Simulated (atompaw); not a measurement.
protactinium: PAW (atompaw) pseudisation with PBE, scalar-relativistic reference atom.

atompaw 4.2.0.5 was run on this input:

```
Pa 91
GGA-PBE scalarrelativistic loggrid 2001 logderivrange -6 5 276
7 7 6 5 0 0
7 1 0
6 2 2
5 3 1
0 0 0
c
c
c
c
c
v
v
c
c
c
c
v
v
c
c
c
v
c
v
3
3.00 2.35 2.35 2.70
n
n
y
0.45
n
y
0.05
n
custom polynom gramschmidtortho besselshape
4 -0.5 troulliermartins
1.85
2.40
3.00
3.00
3.00
3.00
1.30
1.30
PWSCFOUT
UPFDX 0.0125d0 UPFXMIN -7.d0 UPFZMESH 91.d0
END
```

Command:

```bash
atompaw < Pa.input > Pa.log
```

The program printed (summary file):

```
Completed calculations for Pa (AE)

 Exchange-correlation type: GGA, Perdew-Burke-Ernzerhof

 Radial integration grid is logarithmic
 r0 =   7.6178356E-05 h =   6.9322304E-03   n =      2001 rmax =   8.0000000E+01

 Scalar relativistic calculation

 AEatom converged in  35 iterations
   nz     =  91.00
   delta  =       4.947187856837E-15

 All Electron Orbital energies:
  n  l      occupancy      energy
  1  0      2.0000000E+00 -8.3096701E+03
  2  0      2.0000000E+00 -1.5474248E+03
  3  0      2.0000000E+00 -3.8943366E+02
  4  0      2.0000000E+00 -9.8735369E+01
  5  0      2.0000000E+00 -2.1985912E+01
  6  0      2.0000000E+00 -3.5522821E+00
  7  0      2.0000000E+00 -3.3115461E-01
  2  1      6.0000000E+00 -1.2895297E+03
  3  1      6.0000000E+00 -3.1767869E+02
  4  1      6.0000000E+00 -7.5297914E+01
  5  1      6.0000000E+00 -1.4794635E+01
  6  1      6.0000000E+00 -1.7918969E+00
  7  1      0.0000000E+00 -9.0658482E-02
  3  2      1.0000000E+01 -2.5459278E+02
  4  2      1.0000000E+01 -5.1418332E+01
  5  2      1.0000000E+01 -7.1451784E+00
  6  2      2.0000000E+00 -2.2883364E-01
  4  3      1.4000000E+01 -2.5979336E+01
  5  3      1.0000000E+00 -3.7693451E-01

 Total energy
   Total                    :   -54411.75245023283787

 ---
 Completed calculations for Pa (SC)

 Exchange-correlation type: GGA, Perdew-Burke-Ernzerhof

 Radial integration grid is logarithmic
 r0 =   7.6178356E-05 h =   6.9322304E-03   n =      2001 rmax =   8.0000000E+01

 Scalar relativistic calculation

 SCatom converged in   4 iterations
   nz     =  91.00
   delta  =       2.243778348629E-15

 Valence Electron Orbital energies:
  n  l      occupancy      energy
   6  0      2.0000000E+00 -3.5522821E+00
   7  0      2.0000000E+00 -3.3115461E-01
   6  1      6.0000000E+00 -1.7918969E+00
   7  1      0.0000000E+00 -9.0658478E-02
   6  2      2.0000000E+00 -2.2883364E-01
   5  3      1.0000000E+00 -3.7693451E-01

 Total energy
   Total                    :   -54411.75245024304604
   Valence                  :     -995.62797393485050

 PAW parameters:
       lmax =            3
         rc =    3.0133648230640806
        irc =         1528
   rc_shape =    2.3641589395233007
    rc_vloc =    2.3641589395233007
    rc_core =    2.7157580154843934
   Vloc: Norm-conserving Troullier-Martins with l= 4;e=  -5.0000E-01
   Projector type: polynomial pseudization + Gram-Schmidt ortho.
   Bessel compensation charge shape zeroed at   2.3642E+00

 Number of basis functions     8
 No.   n  nodes  l      Energy         Cp coeff         Occ
  1    6    5    0   -0.3552282E+01  0.1000000E+01  0.2000000E+01
  2    7    6    0   -0.3311546E+00  0.3086774E-01  0.2000000E+01
  3    6    4    1   -0.1791897E+01  0.1000000E+01  0.6000000E+01
  4    7    5    1   -0.9065848E-01  0.1577366E+00  0.0000000E+00
  5    6    3    2   -0.2288336E+00  0.1000000E+01  0.2000000E+01
  6  999    4    2    0.4500000E+00  0.1507014E-01  0.0000000E+00
  7    5    1    3   -0.3769345E+00  0.1000000E+01  0.1000000E+01
  8  999    2    3    0.5000000E-01 -0.1246158E-02  0.0000000E+00

 Eigenvalues of overlap operator (in the basis of projectors):
    1        3.99889841E-02
    2        1.28800959E-01
    3        1.37887694E-01
    4        1.34853033E+00
    5        1.47658962E+00
    6        7.48735043E+00
    7        2.31315899E+01
    8        7.57464483E+01

 Orbital leakage outside PAW augmentation regions
   orb  is_core?  %out_of_sphere
   1 0    T           0.00
   2 0    T           0.00
   3 0    T           0.00
   4 0    T          -0.00
   5 0    T           0.00
   6 0    F           0.57
   7 0    F          76.85
   2 1    T           0.00
   3 1    T           0.00
   4 1    T           0.00
   5 1    T           0.00
   6 1    F           4.28
   7 1    F          94.91
   3 2    T           0.00
   4 2    T           0.00
   5 2    T           0.00
   6 2    F          44.07
   4 3    T           0.00
   5 3    F           3.92

 Summary of PAW energies
   Total valence energy     :   -995.62796664779796
   Smooth energy            :     26.50962040586953
   One center               :  -1022.13758705366752
   Smooth kinetic           :     23.92437960617269
   Vloc energy              :    -12.53876137643789
   Smooth exch-corr         :    -10.21113119068529
   One-center xc            :   -914.67556224184796
```

The run took about 10 s on one core of a shared server CPU.
